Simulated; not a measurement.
The structure below was handed to an optimiser as a first guess. [InH2]+, start shape: bent 90.

```xyz
3

In     0.0000     0.0000    -0.7930
H      1.1895     0.0000     0.3965
H     -1.1895     0.0000     0.3965
```
Charge +1, spin multiplicity 1.

**Question.** Where does a relaxation with PBE/def2-TZVP with def2 ECPs, restricted take it?

**Answer.** After 8 energy evaluations the energy has fallen by 217.3 kJ/mol and the intended bonds are there, in a shape that is linear. The end point (D∞h): minimum.

Final geometry:
```xyz
3

In     0.0000     0.0000     0.0000
H      1.6778     0.0000     0.0000
H     -1.6778     0.0000     0.0000
```

Bonds are judged by distance (1.2 times the sum of covalent radii, 1.32 for bridging hydrogen, 1.5 where pieces are held stiffly; atoms across a flat four-ring of two O, N, S or halogen bridges, and doubly bridged s-block atoms, are not joined).
